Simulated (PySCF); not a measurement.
**How methods differ on the ionisation energy of Ra⁷⁵⁺**

Ra⁷⁵⁺ [Ne] 3s2 3p1 (2P) → Ra⁷⁶⁺ [Ne] 3s2 (1S), as a difference of total energies. Calculation: PySCF 2.14, in an uncontracted even-tempered set (16 s from 25 bohr⁻², ratio 2.5; 10 p from 32 bohr⁻², ratio 2.5; 4 d from 120 bohr⁻², ratio 2.7; 4 f from 180 bohr⁻², ratio 2.7); no relativity, point nucleus. Correlated levels: outer shells: 1s2 frozen; virtual orbitals above 40 to 60 times the deepest correlated orbital energy dropped. The calculations carry no spin-orbit coupling.

```tsv
method	ionisation energy (eV)
UHF	9273.7
LDA	9276.1
PBE	9278.2
PBE0	9277.3
r2SCAN	9276.3
B3LYP	9278.7
B2PLYP	9276.7
MP2 (outer shells)	9273.4
SCS-MP2 (outer shells)	9273.1
```

A first-order spin-orbit estimate (lowest level to lowest level, LS coupling) adds 306.5 eV.

The gap to the reference is mostly relativistic.

First order in ζ underestimates the shift of j = l − 1/2 levels at high Z.

For comparison: 10360 ± 100 eV (theoretical estimate listed by NIST; NIST Atomic Spectra Database, ionization energies).
